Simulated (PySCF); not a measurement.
Numbering as in the mapped SMILES `[CH3:1][B:2]([C:3]#[N:4])[C:5]#[N:6]`. Each H is labelled by its parent atom.

Geometry: PBE0-D3(BJ)/def2-SVP; GIAO shifts from PySCF 2.14.0 with density-fitted response routines, gas phase, non-relativistic, averaged over equivalent atoms.

At PBE0/cc-pVTZ (222 basis functions, 15 s wall time on 1 thread of an Intel Xeon 6975P-C, shared host):
| atoms | δ (ppm) |
| --- | --- |
| C3/C5 | 128.9 |
| C1 | 17.8 |
| B2 | 49.1 |
| N4/N6 | 387.6 |
| H(C1) | 1.34 |

References, each an isolated molecule treated in the same way: TMS for $^{13}$C (σ = 187.29 ppm), $^{1}$H (σ = 31.29 ppm); BF3·OEt2 for $^{11}$B (σ = 102.75 ppm); NH3 for $^{15}$N (σ = 266.77 ppm).

What do these become at PBE0/pcSseg-2?

Answers


```json
{"atoms": "C3/C5", "δ at PBE0/pcSseg-2": "133.1", "change": "+4.2"}
{"atoms": "C1", "δ at PBE0/pcSseg-2": "18.7", "change": "+0.9"}
{"atoms": "B2", "δ at PBE0/pcSseg-2": "52.8", "change": "+3.7"}
{"atoms": "N4/N6", "δ at PBE0/pcSseg-2": "396.6", "change": "+9.0"}
{"atoms": "H(C1)", "δ at PBE0/pcSseg-2": "1.36", "change": "+0.02"}
```

δ = σ(ref) − σ, references computed at the same level: $^{13}$C (184.13 ppm), $^{1}$H (31.25 ppm) against TMS; BF3·OEt2 for $^{11}$B (99.07 ppm); $^{15}$N (261.69 ppm) vs NH3.

The largest change is at N4/N6 (nitrile nitrogen). Cost: 258 basis functions, 17 s wall time on 1 thread of an Intel Xeon 6975P-C, shared host.

A carbon bonded to boron is broadened by the quadrupolar boron nucleus and is often missing from a measured spectrum. Experimental scales use liquid or dissolved standards, which lie at an offset from isolated NH3 (liquid NH3: subtract about 20 ppm). Unscaled 15N shifts of sp2 nitrogen often come out too high even then, by a few to some tens of ppm.
